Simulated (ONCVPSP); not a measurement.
**Building the ONCV potential for protactinium (Pa) (LDA (Perdew-Wang 92), fully relativistic).**

protactinium (Pa), optimised norm-conserving Vanderbilt (ONCV), made with ONCVPSP 4.0.1 (LDA (Perdew-Wang 92), fully relativistic). Core [Xe] 4f14 5d10, reference 5f2 6s2 6p6 6d1.5 7s1.5. Waves: 6s+7s: rc 2.70 bohr, ncon 3, nbas 7, qcut 3.3 1/bohr, 2 projectors; 6p: rc 2.95 bohr, ncon 3, nbas 8, qcut 5.5 1/bohr, 2 projectors, debl 2.8 Ha; 6d: rc 4.00 bohr, ncon 4, nbas 9, qcut 4.3 1/bohr, 3 projectors, debl 2.2 Ha; 5f: rc 1.45 bohr, ncon 4, nbas 8, qcut 7.6 1/bohr, 2 projectors, debl 2.6 Ha. Local part: polynomial inside 1.05 bohr (lpopt 3, dvloc0 -1 Ha). Core correction: Teter function fitted to the true core (icmod 2), fcfact 0.6.

Open shells are filled in proportion to 2j + 1.

Question: Estimate the cutoffs (Ha) at which the residual kinetic energy of the hardest occupied pseudo-wave falls to 1 and 0.1 mHa per electron.

Answer: 114 Ha and 133 Ha.

Question: What does a ghost test show?

Answer: Ghosts flagged at negative energy: s at -157.0 eV, p3/2 at -47.6 eV, f7/2 at -2755.6 eV, f5/2 at -263.5 eV, p1/2 at -3.5 eV; GHOST(+) flagged for d5/2 at 97.4 eV, d3/2 at 110.6 eV. A true bound ghost makes a file unfit for plane-wave use.

Question: Which valence shell sets the plane-wave cutoff?

Answer: 5f: 114 Ha for 1 mHa per electron, against 7 Ha for 6p.

Its largest configuration-test error is +28 meV (5f3 6s2 6p6 6d1 7s0). 1 of 4 tests not solved or not reliable.

The ONCVPSP run behind this took 12 s of wall time on one thread (processor not recorded). Launch command: `oncvpspr.x < Pa.dat > Pa.out`.
